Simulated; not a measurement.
Values are calculated unless marked as measured or tabulated.
All-electron atom: the neptunium ion Np3+ in [Rn] 5f3 7s1 (not the ground configuration).

Level of theory: scalar-relativistic Kohn-Sham, exchange-only LDA, spin-unpolarised, spherical densities, point nucleus (a radial shooting solver on a logarithmic mesh with Libxc functionals).

Energy parts (hartree):
part                   energy
total             -28741.6551
kinetic            34009.0973
electron-nucleus  -72872.3003
Hartree            10577.7000
exchange            -456.1521

Orbitals (lengths in bohr, moments of r in powers of bohr):
| orbital | occ. | eigenvalue (hartree) | <r^4> | <r> |
|---|---|---|---|---|
| 1s | 2 | -4379.371 | 1.844e-07 | 0.01342 |
| 2s | 2 | -823.1321 | 0.00002514 | 0.05637 |
| 2p | 6 | -681.1602 | 0.00002319 | 0.05270 |
| 3s | 2 | -209.3714 | 0.0008872 | 0.1455 |
| 3p | 6 | -170.0977 | 0.001068 | 0.1500 |
| 3d | 10 | -136.6806 | 0.0008254 | 0.1365 |
| 4s | 2 | -54.48290 | 0.01786 | 0.3147 |
| 4p | 6 | -41.66587 | 0.02498 | 0.3397 |
| 4d | 10 | -29.00184 | 0.03129 | 0.3522 |
| 4f | 14 | -15.64101 | 0.03540 | 0.3474 |
| 5s | 2 | -13.03174 | 0.3158 | 0.6519 |
| 5p | 6 | -9.03024 | 0.5228 | 0.7346 |
| 5d | 10 | -4.88288 | 1.055 | 0.8590 |
| 5f | 3 | -1.14711 | 7.698 | 1.292 |
| 6s | 2 | -2.82275 | 7.004 | 1.412 |
| 6p | 6 | -1.82169 | 15.63 | 1.712 |
| 7s | 1 | -0.85887 | 167.5 | 3.149 |

The highest occupied level is 7s at -23.371 eV. Summed over all electrons, <r^2> = 58.94 bohr^2, which gives a Langevin (diamagnetic) susceptibility term of -46.7 x 10^-6 cm^3/mol. The density falls to 0.001 e/bohr^3 at r = 4.18 bohr.

The run behind this took 0.33 s of wall time on one thread (processor not recorded).
